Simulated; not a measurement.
All-electron atom: Pa XLIII in [Kr] 4d10 4f3 (the NIST ground configuration). Method: non-relativistic Kohn-Sham, PBE, spin-polarised, spherical densities, point nucleus; open shells are filled with parallel spins first (spin-orbit coupling, left out, can overturn this in heavy ions); relativity is left out, which matters for an element this heavy; computed with a radial shooting solver on a logarithmic mesh with Libxc functionals.

Unscreened Slater integrals over Kohn-Sham orbitals (eV). They are taken over the spin-up orbitals.

\begin{tabular}{lr}
integral & value \\ \hline
F0(4f,4f) & 80.443 \\
F2(4f,4f) & 43.205 \\
F4(4f,4f) & 28.353 \\
F6(4f,4f) & 20.798 \\
F0(4f,4d) & 75.797 \\
F2(4f,4d) & 37.726 \\
F4(4f,4d) & 24.449 \\
G1(4f,4d) & 37.698 \\
G3(4f,4d) & 26.312 \\
G5(4f,4d) & 19.426 \\
F0(4f,4p) & 74.297 \\
F2(4f,4p) & 36.923 \\
G2(4f,4p) & 27.483 \\
G4(4f,4p) & 20.555 \\
F0(4f,4s) & 73.862 \\
G3(4f,4s) & 22.848 \\
F0(4d,4d) & 73.166 \\
F2(4d,4d) & 37.450 \\
F4(4d,4d) & 25.509 \\
F0(4d,4p) & 71.825 \\
F2(4d,4p) & 36.866 \\
G1(4d,4p) & 44.808 \\
G3(4d,4p) & 28.974 \\
F0(4d,4s) & 71.401 \\
G2(4d,4s) & 34.153 \\
F0(4p,4p) & 70.799 \\
F2(4p,4p) & 37.076 \\
F0(4p,4s) & 70.405 \\
G1(4p,4s) & 47.482 \\
F0(4s,4s) & 70.064 \\
\end{tabular}

Derived for the open shells (J is the average intra-shell exchange parameter used in DFT+U). 4f: F4/F2 = 0.656, F6/F2 = 0.481, J = (286 F2 + 195 F4 + 250 F6)/6435 = 3.587 eV.

Cost: the run behind this took 0.17 s (wall time) on one thread (processor not recorded).
